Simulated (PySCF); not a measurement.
A series of related molecules.

All values: PBE0/pcSseg-1 (PySCF) at GFN2-xTB geometries, gas phase, one conformer each.

Question: Rank by dipole moment, lowest first.
A. `[CH3:1][C:2]#[C:3][SiH2:4][O:5][SiH2:6][S:7][SiH2:8][SH:9]` with C3–Si4–O5–Si6 -19°, Si4–O5–Si6–S7 174°, O5–Si6–S7–Si8 7°, Si6–S7–Si8–S9 176°, S7–Si8–S9–H 6°
B. `[OH:1][SiH2:2][O:3][SiH2:4][S:5][SiH2:6][SH:7]` with H–O1–Si2–O3 -22°, O1–Si2–O3–Si4 8°, Si2–O3–Si4–S5 5°, O3–Si4–S5–Si6 -179°, Si4–S5–Si6–S7 177°
C. `[CH3:1][SiH2:2][O:3][SiH2:4][S:5][SiH2:6][SH:7]` with C1–Si2–O3–Si4 -42°, Si2–O3–Si4–S5 -8°, O3–Si4–S5–Si6 -177°, Si4–S5–Si6–S7 178°, S5–Si6–S7–H 0°
D. `[SiH3:1][O:2][SiH2:3][S:4][SiH2:5][SH:6]` with Si1–O2–Si3–S4 -10°, O2–Si3–S4–Si5 180°, Si3–S4–Si5–S6 179°, S4–Si5–S6–H 0°
E. `[CH:1]#[C:2][SiH2:3][O:4][SiH2:5][S:6][SiH2:7][SH:8]` with C2–Si3–O4–Si5 -76°, Si3–O4–Si5–S6 -63°, O4–Si5–S6–Si7 -178°, Si5–S6–Si7–S8 178°, S6–Si7–S8–H 0°

Answer: B (1.55 D), C (1.84 D), D (2.02 D), E (2.57 D), A (5.24 D).

Question: Rank by LUMO energy, highest first.
A. `O[SiH2]O[SiH2]S[SiH2]S`
B. `C#C[SiH2]O[SiH2]S[SiH2]S`
C. `C[SiH2]O[SiH2]S[SiH2]S`
D. `S[SiH2]O[SiH2]S[SiH2]S`

Answer: D (-0.44 eV), C (-0.61 eV), A (-0.75 eV), B (-0.88 eV).

All values together:

| SMILES | change | formula | μ (D) | HOMO (eV) | LUMO (eV) | lowest IAO charge (e) | highest IAO charge (e) | lowest Hirshfeld charge (e) | highest Hirshfeld charge (e) |
| --- | --- | --- | --- | --- | --- | --- | --- | --- | --- |
| [SiH3]O[SiH2]S[SiH2]S | parent | H8OS2Si3 | 2.02 | -7.56 | -0.69 | -0.881 (O) | +0.971 (Si) | -0.299 (O) | +0.405 (Si) |
| S[SiH2]O[SiH2]S[SiH2]S | H on Si replaced by SH | H8OS3Si3 | 1.45 | -7.51 | -0.44 | -0.877 (O) | +0.969 (Si) | -0.294 (O) | +0.393 (Si) |
| CC#C[SiH2]O[SiH2]S[SiH2]S | H on Si replaced by propynyl | C3H10OS2Si3 | 5.24 | -7.28 | -0.76 | -0.889 (O) | +1.029 (Si) | -0.286 (O) | +0.427 (Si) |
| C[SiH2]O[SiH2]S[SiH2]S | H on Si replaced by CH3 | CH10OS2Si3 | 1.84 | -7.54 | -0.61 | -0.877 (O) | +1.021 (Si) | -0.300 (O) | +0.422 (Si) |
| C#C[SiH2]O[SiH2]S[SiH2]S | H on Si replaced by ethynyl | C2H8OS2Si3 | 2.57 | -7.54 | -0.88 | -0.875 (O) | +1.037 (Si) | -0.295 (O) | +0.440 (Si) |
| O[SiH2]O[SiH2]S[SiH2]S | H on Si replaced by OH | H8O2S2Si3 | 1.55 | -7.69 | -0.75 | -0.882 (O) | +1.232 (Si) | -0.309 (O) | +0.470 (Si) |

Conformers: `[SiH3:1][O:2][SiH2:3][S:4][SiH2:5][SH:6]` with Si1–O2–Si3–S4 -10°, O2–Si3–S4–Si5 180°, Si3–S4–Si5–S6 179°, S4–Si5–S6–H 0°; `[SH:1][SiH2:2][O:3][SiH2:4][S:5][SiH2:6][SH:7]` with H–S1–Si2–O3 178°, S1–Si2–O3–Si4 64°, Si2–O3–Si4–S5 79°, O3–Si4–S5–Si6 -178°, Si4–S5–Si6–S7 -56°; `[CH3:1][C:2]#[C:3][SiH2:4][O:5][SiH2:6][S:7][SiH2:8][SH:9]` with C3–Si4–O5–Si6 -19°, Si4–O5–Si6–S7 174°, O5–Si6–S7–Si8 7°, Si6–S7–Si8–S9 176°, S7–Si8–S9–H 6°; `[CH3:1][SiH2:2][O:3][SiH2:4][S:5][SiH2:6][SH:7]` with C1–Si2–O3–Si4 -42°, Si2–O3–Si4–S5 -8°, O3–Si4–S5–Si6 -177°, Si4–S5–Si6–S7 178°, S5–Si6–S7–H 0°; `[CH:1]#[C:2][SiH2:3][O:4][SiH2:5][S:6][SiH2:7][SH:8]` with C2–Si3–O4–Si5 -76°, Si3–O4–Si5–S6 -63°, O4–Si5–S6–Si7 -178°, Si5–S6–Si7–S8 178°, S6–Si7–S8–H 0°; `[OH:1][SiH2:2][O:3][SiH2:4][S:5][SiH2:6][SH:7]` with H–O1–Si2–O3 -22°, O1–Si2–O3–Si4 8°, Si2–O3–Si4–S5 5°, O3–Si4–S5–Si6 -179°, Si4–S5–Si6–S7 177°.

Q: Give the shifts from the parent, `[SiH3]O[SiH2]S[SiH2]S`.

A: 
| SMILES | change in μ (D) | change in HOMO (eV) | change in LUMO (eV) |
| --- | --- | --- | --- |
| S[SiH2]O[SiH2]S[SiH2]S | -0.57 | +0.05 | +0.25 |
| CC#C[SiH2]O[SiH2]S[SiH2]S | +3.22 | +0.28 | -0.07 |
| C[SiH2]O[SiH2]S[SiH2]S | -0.18 | +0.02 | +0.08 |
| C#C[SiH2]O[SiH2]S[SiH2]S | +0.55 | +0.02 | -0.19 |
| O[SiH2]O[SiH2]S[SiH2]S | -0.47 | -0.13 | -0.06 |

Run times: 6 timed runs behind this (PBE0/pcSseg-1 NMR shielding; inputs of 14 to 19 atoms) took 45 to 84 s of wall time each (median 59 s), on one thread of Arm Neoverse N1 or Arm Neoverse V1. The hosts were shared, so the times are rough.
